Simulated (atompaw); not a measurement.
**PBE PAW (atompaw) dataset for vanadium (V), scalar-relativistic all-electron reference.**

vanadium (V), PAW, made with atompaw 4.2.0.5 (PBE, scalar-relativistic). Core [Ne] 3s2, reference 3p6 3d3 4s2 4p0. Waves: 4s (bound): rc 2.35 bohr; 4s channel at 3.5 Ry: rc 2.35 bohr; 3p (bound): rc 1.20 bohr; 4p (bound, empty): rc 2.35 bohr; 3d (bound): rc 2.35 bohr; 3d channel at 1.45 Ry: rc 2.35 bohr. Local part: vpsmatchnc scheme with l = 3 at 1 Ry, radius 2.10 bohr. Core correction: smooth core density matched at 2.25 bohr. Augmentation charge: sinc compensation charge, radius 1.85 bohr; PAW radius 2.35 bohr; waves and projectors: custom polynom2 7 10 vanderbiltortho.

All-electron outer shells of the reference configuration (PBE, scalar-relativistic, ld1.x):

| shell | level (eV) | outermost node (bohr) | outermost maximum (bohr) |
| --- | --- | --- | --- |
| 2p | -503.16 | – | 0.21 |
| 3s | -70.24 | 0.38 | 0.82 |
| 3p | -44.04 | 0.35 | 0.84 |
| 3d | -5.16 | – | 0.90 |
| 4s | -4.70 | 1.17 | 2.76 |
| 4p | -1.44 | 1.30 | 3.63 |

(1) Estimate the cutoffs (Ry, on a coarse ladder) from which the occupation-weighted sum of valence levels, in a spherical-Bessel basis at the reference potential, stays within 10 and 1 mRy of its value at 400 Ry.

(2) Does the potential have ghost states?

(3) Is the overlap operator S = 1 + Σ q|β⟩⟨β| positive definite (Bessel basis up to 400 Ry)?

(4) Which valence shell sets the plane-wave cutoff?

Answers

(1) 230 Ry and over 300 Ry.

(2) Ghost state, extra bound levels that the all-electron valence spectrum of the same l lacks: s at -348.8 eV. A true bound ghost makes a file unfit for plane-wave use. The logarithmic derivative shows an extra or strongly shifted pseudo pole above the reference energy (p near 0.39 Ry).

(3) Yes: its lowest eigenvalue is 0.05 (s channel).

(4) 3p: its level needs 260 Ry to come within 1 mRy, against 25 Ry for 3d.

Timing: the atompaw run behind this took 3.4 s on one thread (processor not recorded).
